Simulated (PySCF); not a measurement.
## Two-component Hartree-Fock for Rn⁵²⁺ (radon, charge +52)

Start: [Ar] 3d10 4s2 4p4; 4p1/2 filled at m_j = -1/2, +1/2; 4p3/2 filled at m_j = +1/2, +3/2. Calculated with PySCF 2.14 in an uncontracted even-tempered set (16 s from 8 bohr⁻², ratio 2.8; 14 p from 10 bohr⁻², ratio 2.8; 8 d from 18 bohr⁻², ratio 2.8; 4 f from 46 bohr⁻², ratio 3): generalised Hartree-Fock with the X2C-1e Hamiltonian and a Gaussian nucleus; one run each with spin-orbit coupling (SO) switched off, then screened by Boettger's factors.

| spinor shell | electrons | ε, spin-free (eV) | ε, screened SO (eV) | weight of nominal j (screened SO) | rms radius, screened SO (bohr) |
| --- | --- | --- | --- | --- | --- |
| 1s1/2 | 2 | -101847.1 | -101789.9 | 1.000 | 0.0169 |
| 2s1/2 | 2 | -21027.8 | -21007.3 | 1.000 | 0.0682 |
| 2p1/2 | 2 | -18294.1 | -20302.3 | 1.000 | 0.0574 |
| 2p3/2 | 4 | -18294.1 | -17537.9 | 1.000 | 0.0662 |
| 3s1/2 | 2 | -7241.2 | -7232.4 | 1.000 | 0.172 |
| 3p1/2 | 2 | -6449.4 | -6924.5 | 1.000 | 0.163 |
| 3d3/2 | 4 | -5702.9 | -5780.8 | 1.000 | 0.156 |
| 3d5/2 | 6 | -5702.9 | -5641.7 | 1.000 | 0.160 |
| 4s1/2 | 2 | -3413.8 | -3410.7 | 1.000 | 0.360 |
| 4p1/2 | 2 | -3133.8 | -3284.0 | 1.000 | 0.351 |
| 4p3/2 | 2 | -3133.8 | -3073.2 | 1.000 | 0.374 |

Problem. Where does 3p3/2 lie, and what is the 3p spin-orbit splitting (screened SO)?

Solution. At -6262.3 eV, 662.19 eV above 3p1/2.

| quantity | spin-free | screened SO |
| --- | --- | --- |
| E (hartree) | -21492.56051 | -21549.79405 |
| M_J | 2 | 2 |
| ⟨J²⟩ | 6.001 | 6.002 |
| ⟨L²⟩ | 2.000 | 3.385 |
| ⟨S²⟩ | 2.000 | 1.485 |

Each row is a mean over spinors that exchange with the open shell spreads, by up to 21.111 eV (4s1/2).

Breit and QED terms are absent; they matter most for the inner s and p1/2 levels.

Densities and radii are taken from the X2C orbitals without a picture-change correction, which distorts them close to the nucleus.

Without spin-orbit coupling the j labels of p, d and f shells carry no meaning; the spin-free column gives the mean over the occupied spinors of each nl shell.

Of two timed runs behind this, the shorter took 6.3 s of wall time and the longer 14 s, on one thread of Intel Xeon Platinum 8375C. The hosts were shared, so the times are rough. Work shared with other runs, such as the integrals, isn't counted.
